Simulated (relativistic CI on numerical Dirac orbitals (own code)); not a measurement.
**Level scheme of U⁴¹⁺**

Calculated at this level of theory: Dirac-Coulomb-Breit CI, separate exchange-only KLI orbitals for each configuration, model QED (radiative potential, 1s self-energy scaled to tabulated hydrogen-like ionisation energies), unscaled Slater integrals (own radial code, finite nucleus).

Configuration list (outside the closed core [Ar] 3d10 4p6 4d10): 4s²4f⁵, 4s²4f⁴5s, 4s²4f⁴5p, 4s²4f³5s², 4s²4f³5s5p, 4s4f⁶, 4s²4f³5p², 4s²4f⁴6s. Levels of other configurations are missing.

```
No.  Configuration  Term     J   E (eV)   %  Landé g
 41         4s²4f⁵   ⁴G°   5/2  34.6225  35    1.159
 42         4s²4f⁵   ⁴G°   7/2  35.2569  30    1.039
 43         4s²4f⁵   ²H°  11/2  35.4714  47    1.028
 44         4s²4f⁵   ²D°   3/2  35.9292  23    1.319
 45         4s²4f⁵   ⁴F°   7/2  36.1653  19    1.155
 46         4s²4f⁵   ⁴I°  11/2  36.4571  39    1.039
 47         4s²4f⁵   ⁴F°   9/2  36.7816  29    1.049
 48         4s²4f⁵   ⁴G°   7/2  37.3732  29    1.119
 49         4s²4f⁵   ⁴F°   5/2  37.4274  35    1.188
 50         4s²4f⁵   ⁶H°  13/2  37.5069  33    1.068
 51         4s²4f⁵   ⁶H°  15/2  37.7632  29    1.080
 52         4s²4f⁵   ²K°  13/2  38.2186  24    1.058
 53         4s²4f⁵   ²H°  11/2  38.6933  31    1.058
 54         4s²4f⁵   ⁴D°   3/2  39.1664  43    1.202
 55         4s²4f⁵   ⁴K°  17/2  39.8659  53    1.087
 56         4s²4f⁵   ⁴G°   9/2  40.0063  31    1.051
 57         4s²4f⁵   ⁴G°   5/2  40.1977  46    0.831
 58         4s²4f⁵   ⁴P°   1/2  40.3910  63    1.722
 59         4s²4f⁵   ⁴H°   7/2  40.6663  29    1.046
 60         4s²4f⁵   ⁴M°  19/2  41.1627  55    1.040
 61         4s²4f⁵   ²G°   9/2  41.7029  29    1.076
 62         4s²4f⁵   ⁴K°  15/2  41.7566  53    1.052
 63         4s²4f⁵   ⁴F°   7/2  41.9593  25    1.160
 64         4s²4f⁵   ⁴M°  21/2  42.5323  51    1.045
 65         4s²4f⁵   ⁴G°  11/2  42.5495  21    1.106
 66         4s²4f⁵   ⁴I°   9/2  42.6565  22    1.063
 67         4s²4f⁵   ⁴L°  19/2  42.8519  53    1.065
 68         4s²4f⁵   ⁴H°  13/2  43.0212  34    1.067
 69         4s²4f⁵   ²M°  17/2  43.6630  41    1.030
 70         4s²4f⁵   ⁴P°   1/2  43.7842  54    1.462
```

Energies count from the lowest computed level; ° marks odd parity.

The mean weight of the leading LS term, summed over parents, in these 30 levels is 37 %, and that of the leading jj configuration (from the same eigenvectors) 73 %, so the LS labels are nominal.

At this charge energies of transitions that change n are usually good to better than 1 %, and those within a shell (Δn = 0) to a few per cent.

LS names give the leading component of a level, which can be under half, so a name can repeat, a term be missing and a line seem to break the LS rules.

Time and hardware: the calculation behind this took 1.6 s (wall time) on one thread (processor not recorded).
